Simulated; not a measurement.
Hs4+, configuration [Hg] 5f14 6p5.5 6d4 7d0.5 (fractional occupations, a model configuration).

Calculated with a radial shooting solver on a logarithmic mesh with Libxc functionals: scalar-relativistic Kohn-Sham, PBEsol, spin-polarised, spherical densities, point nucleus; open shells are filled with parallel spins first (spin-orbit coupling, left out, can overturn this in heavy ions).

Energy parts (eV):
total: -1159494.21
kinetic: 1508767.30
electron-nucleus: -3063631.68
Hartree: 412425.63
exchange-correlation: -17055.45

Orbitals (lengths in bohr, moments of r in powers of bohr; r(90%) holds 90 % of the orbital's charge):
orbital  occ.  eigenvalue (eV)  r(90%)
1s up       1        -175154.9  0.0198
1s down     1        -175154.8  0.0198
2s up       1        -35067.27  0.0693
2s down     1        -35067.10  0.0693
2p up       3        -26867.44  0.0717
2p down     3        -26867.28  0.0717
3s up       1        -9326.829   0.169
3s down     1        -9326.751   0.169
3p up       3        -7131.008   0.185
3p down     3        -7130.929   0.185
3d up       5        -5725.503   0.175
3d down     5        -5725.381   0.175
4s up       1        -2637.133   0.349
4s down     1        -2636.981   0.349
4p up       3        -1927.219   0.392
4p down     3        -1927.076   0.392
4d up       5        -1391.951   0.413
4d down     5        -1391.787   0.413
4f up       7        -879.5370   0.408
4f down     7        -879.3810   0.408
5s up       1        -690.2544   0.683
5s down     1        -689.9105   0.683
5p up       3        -457.0832   0.793
5p down     3        -456.7779   0.793
5d up       5        -265.9643   0.920
5d down     5        -265.6299   0.919
6s up       1        -153.7064    1.44
6s down     1        -152.0927    1.43
6p up       3         -94.6290    1.81
6p down   2.5         -91.8069    1.79
5f up       7         -90.8088    1.22
5f down     7         -90.0253    1.21
6d up       4         -48.8474    2.49
7s up       0         -46.1615    3.13
6d down     0         -45.1934    2.51
7s down     0         -42.8771    3.17
7p up       0         -32.2352    4.01
7d up     0.5         -20.6250    5.49
6f up       0         -20.1195    4.65

The highest occupied level is 7d up at -20.625 eV. The configuration is held as typed, so some empty levels lie below it. The density falls to 0.001 e/bohr^3 at r = 4.01 bohr. Summed over all electrons, <r^2> = 54.50 bohr^2, which gives a Langevin (diamagnetic) susceptibility term of -43.2 x 10^-6 cm^3/mol. Spin moment in Bohr magnetons: 5.

Cost: the run behind this needed 0.44 s on one thread (processor not recorded).
